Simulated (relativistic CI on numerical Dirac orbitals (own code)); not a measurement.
# Sensitivity of the levels of Og XXX to α and to the nuclear radius

Calculated at this level of theory: Dirac-Coulomb-Breit CI, orbitals from a KLI potential per configuration, derivatives by finite differences, unscaled Slater integrals, QED left out (own radial code, finite nucleus).

Configuration list (outside the closed core [Xe] 4f14 5d10): 5f8 6s2 6p, 5f10 6s. The list is cut by size and lacks configurations that can hold low levels.

With x = (α/α₀)² − 1 an excitation energy changes as ω = ω₀ + qx; K = 2q/ω₀ is the relative enhancement. Terms are leading LS components, so labels can repeat. The field-shift factor is F = δν/δ⟨r²⟩ for the transition from the lowest level.

Lowest level 5f10 6s 6I_17/2.

| Level | ω₀ (cm⁻¹) | q (cm⁻¹) | F (GHz/fm²) |
| --- | --- | --- | --- |
| 5f8 6s2 6p 4G°_11/2 | 19332.3 | -4.534e+06 | 27000 |
| 5f10 6s 4I_15/2 | 26967.8 | 23720 | -209 |
| 5f8 6s2 6p 4D°_7/2 | 27606.4 | -4.535e+06 | 27000 |
| 5f8 6s2 6p 4H°_13/2 | 29056.9 | -4.525e+06 | 27000 |
| 5f10 6s 4G_11/2 | 32141.0 | 3101 | -40.7 |
| 5f8 6s2 6p 4F°_9/2 | 34275.6 | -4.529e+06 | 27000 |
| 5f10 6s 4P_5/2 | 40995.8 | 6259 | -82.8 |
| 5f10 6s 4H_13/2 | 48419.1 | 7345 | -10.4 |
| 5f10 6s 2D_3/2 | 49308.5 | 13080 | -152 |
| 5f10 6s 2G_9/2 | 49337.3 | 18600 | -178 |
| 5f8 6s2 6p 4P°_3/2 | 50710.9 | -4.529e+06 | 27000 |
| 5f8 6s2 6p 2D°_5/2 | 54507.7 | -4.526e+06 | 27000 |
| 5f10 6s 4F_9/2 | 57743.9 | 7823 | -32.4 |

At this charge transitions that keep the count of f electrons are usually good to a few per cent. Terms inside the open d or f shell come out 10 to 20 % too wide with unscaled integrals. Levels that differ in their count of f electrons can be misplaced by several ten thousand cm⁻¹, since the correlation energy of f electrons is missing or only estimated; rates across such gaps can be off by orders of magnitude.

(1) Which transition from the lowest level has the largest |K|?

Results:

(1) 5f8 6s2 6p 4G°_11/2 at 19332.3 cm⁻¹, K = -469.
